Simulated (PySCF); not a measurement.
Numbering as in the mapped SMILES `[CH2:1]=[C:2]([C:3]#[N:4])[CH2:5][BH2-:6][NH3+:7]`; H(Xn) means a hydrogen on atom n. Ha(C1) is cis to C3; Hb(C1) is trans to C3.

Geometry: PBE0-D3(BJ)/def2-SVP; GIAO absolute shieldings from PySCF 2.14, gas phase, non-relativistic, averaged over equivalent atoms.

At CAM-B3LYP/pcSseg-1 (164 basis functions, 15 s wall time on 1 thread of an AMD EPYC 9R45 96-Core, shared host):
```tsv
atoms	σ (ppm)
C2	41.8
C1	46.8
C3	48.6
C5	150.8
N4	-43.3
N7	218.9
B6	116.1
Ha(C1)	25.57
Hb(C1)	25.58
H(N7)	28.10
H(B6)	29.05
H(C5)	29.87
```

**Question.** Estimate the result of repeating the calculation with PBE0/pcSseg-1.

**Answer.** 
```
 atoms  σ at PBE0/pcSseg-1  change
    C2                47.5    +5.7
    C1                51.2    +4.4
    C3                51.5    +2.9
    C5               152.3    +1.5
    N4               -40.4    +2.9
    N7               219.9    +1.0
    B6               118.3    +2.2
Ha(C1)               25.44   -0.13
Hb(C1)               25.49   -0.09
 H(N7)               28.03   -0.07
 H(B6)               28.92   -0.13
 H(C5)               29.71   -0.16
```

The largest change is at C2 (fully substituted alkene carbon). Cost: 164 basis functions, 15 s wall time on 1 thread of an AMD EPYC 9R45 96-Core, shared host. The order of the carbon signals is the same at both levels.

A carbon bonded to boron is broadened by the quadrupolar boron nucleus and is often missing from a measured spectrum.
